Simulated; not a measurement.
Results of a calculation; reference values are marked as such.
The plutonium ion Pu+, 93 electrons, occupied as [Rn] 5f6 7s1 (the NIST ground configuration). Level of theory: scalar-relativistic Kohn-Sham, r2SCAN, spin-polarised, spherical densities, finite nucleus; open shells are filled with parallel spins first (spin-orbit coupling, left out, can overturn this in heavy ions); meta-GGA in the generalised Kohn-Sham scheme; Fermi nuclear charge, rms radius 5.8948 fm (a radial shooting solver on a logarithmic mesh with Libxc functionals).

Local quantities along the radius. ELF = 1/(1 + alpha^2) is the electron localisation function; alpha = (tau - tau_W)/tau_unif compares the Pauli kinetic energy density with that of the uniform gas (summed over spins); r v_xc is r times the local exchange-correlation potential of spin up (hartree bohr, multiplicative part alone). tau is taken from the large components.

r (bohr),ELF,alpha,r v_xc
0.0006259,1.000,0.01727,-0.1487
0.000862,1.000,0.01943,-0.1728
0.001178,0.999,0.02253,-0.2041
0.001622,0.999,0.02742,-0.2453
0.002233,0.999,0.03536,-0.2963
0.003076,0.998,0.04919,-0.3571
0.004202,0.994,0.07455,-0.4251
0.005786,0.984,0.1290,-0.5029
0.007968,0.938,0.2573,-0.5890
0.01097,0.752,0.5744,-0.6321
0.01499,0.429,1.153,-0.5594
0.02065,0.350,1.362,-0.6969
0.02843,0.587,0.8396,-0.8882
0.03915,0.745,0.5844,-1.054
0.05349,0.586,0.8398,-1.070
0.07366,0.349,1.365,-0.9778
0.1014,0.609,0.8018,-1.411
0.1397,0.656,0.7249,-1.495
0.1908,0.309,1.496,-1.188
0.2628,0.625,0.7747,-1.754
0.3619,0.652,0.7313,-1.728
0.4984,0.301,1.523,-1.397
0.6809,0.619,0.7841,-1.678
0.9377,0.512,0.9762,-1.567
1.291,0.445,1.117,-1.471
1.778,0.570,0.8694,-1.339
2.43,0.331,1.423,-1.012
3.346,0.180,2.134,-0.8143
4.608,0.467,1.069,-0.7162
6.345,0.507,0.9858,-0.3988
8.669,0.101,2.979,1.138

On this mesh the ELF has minima near r = 0.018, 0.074, 0.19, 0.50, 1.1, 3.3 bohr, which separate the shells, and maxima near 0.039 (0.75), 0.12 (0.70), 0.31 (0.72), 0.80 (0.63), 1.8 (0.57), 5.4 (0.55).

Self-consistent cycle (total energy in hartree, residual of the potential): 1: -29541.53002, 1e+01; 2: -29550.47561, 6e+00; 3: -29552.35554, 1e+00; 4: -29552.56219, 3e-01; 5: -29552.60410, 3e-01; 6: -29552.63837, 4e-02; 7: -29552.64063, 2e-03; 8: -29552.64070, 5e-04; 9: -29552.64072, 5e-04; 10: -29552.64071, 1e-05; 11: -29552.64071, 8e-06.

The run behind this needed 0.4 s (wall time) on one thread of Arm Neoverse N1. The host was shared with other jobs.
